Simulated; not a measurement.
Computed with an electronic-structure code on PBE0-D4/def2-TZVP structures; ΔE is electronic, products minus reactants. CCSD(T)/CBS adds triple-zeta CCSD(T) − MP2 to the extrapolated MP2 energy (def2 sets, frozen cores). This one scheme is used for every species, atoms too. For atomizations the MP2-based limit and the directly extrapolated one differ by several kJ/mol either way, and by 10 to 25 for some Ge, Se and Sn compounds, so smaller differences from it don't rank the levels. DFT in def2-TZVPP. HSE06 is defined as in plane-wave codes. Open shells (•) are unrestricted, without spin–orbit coupling. Spin–orbit coupling would lower the free atoms: a little for C, O. One conformer a species, not always the lowest.

Consider the atomization: `C[C@H]1CC[C@H](O)CC1` → 7 C• + 14 H• + O•.

`C[C@H]1CC[C@H](O)CC1`:

```xyz
22

C    -0.191   -0.769   -2.478
C     0.163   -0.568   -1.015
C     0.711    0.832   -0.758
C     1.045    1.058    0.709
C    -0.155    0.788    1.602
O     0.137    1.017    2.968
C    -0.700   -0.609    1.361
C    -1.032   -0.834   -0.107
H    -0.559   -1.781   -2.663
H     0.674   -0.603   -3.124
H    -0.975   -0.069   -2.786
H     0.951   -1.287   -0.748
H    -0.039    1.567   -1.078
H     1.596    1.007   -1.378
H     1.400    2.078    0.880
H     1.859    0.383    1.008
H    -0.939    1.516    1.363
H     0.826    0.399    3.230
H    -1.578   -0.768    1.993
H     0.058   -1.338    1.681
H    -1.853   -0.166   -0.401
H    -1.399   -1.854   -0.259
```

```csv
level,ΔE (eV),difference from CCSD(T)/CBS
PBE-D4,95.74,1.97
B97M-V,93.82,0.05
BHLYP-D4,91.43,-2.34
ωB97X-V,93.94,0.17
PBE,95.20,1.43
revPBE,91.86,-1.91
BLYP,91.99,-1.78
r2SCANh,93.46,-0.31
r2SCAN0,92.92,-0.85
HSE06,94.19,0.42
LC-ωPBE,93.89,0.12
HF/def2-TZVPP,70.01,-23.76
CCSD(T)/def2-TZVPP,91.75,-2.02
HF/def2-QZVPP,70.08,-23.69
MP2/def2-QZVPP,94.21,0.44
CCSD/CBS(def2),92.55,-1.22
CCSD(T)/CBS,93.77,0
```

Largest T1 diagnostic among the species: 0.009.

From r2SCAN to r2SCAN0 (25 % exact exchange), in def2-TZVPP and without D4, ΔE moves by −0.92 eV: exact exchange takes away binding that semilocal exchange gives to molecules. In def2-TZVPP, CCSD(T) changes the Hartree–Fock value by +21.74 eV (the triples alone add +1.22 eV) and MP2 changes it by +23.02 eV; breaking electron pairs costs correlation energy, which Hartree–Fock lacks. At CCSD(T), def2-SVP lies −3.45 eV from the extrapolated value and def2-TZVPP −2.02 eV: correlation converges slowly with the basis, and small sets miss more of it in the bonded molecule than in its fragments.

Wall times of runs on species here (22 atoms): PBE0-D4/def2-TZVPP single point, 2.1 s; CCSD(T)/def2-SVP single point, 2.3 s; PBE-D4/def2-TZVPP single point, 3.1 s; wB97X-V/def2-TZVPP single point, 3.2 s; PBE0-D4/def2-TZVP relaxation, 10 s; CCSD(T)/def2-TZVPP single point, 25 s. They ran on one NVIDIA H100 GPU, with 2 threads of AMD EPYC 7R13. The hosts and some GPUs were shared, so the times are rough. The program was a development build.
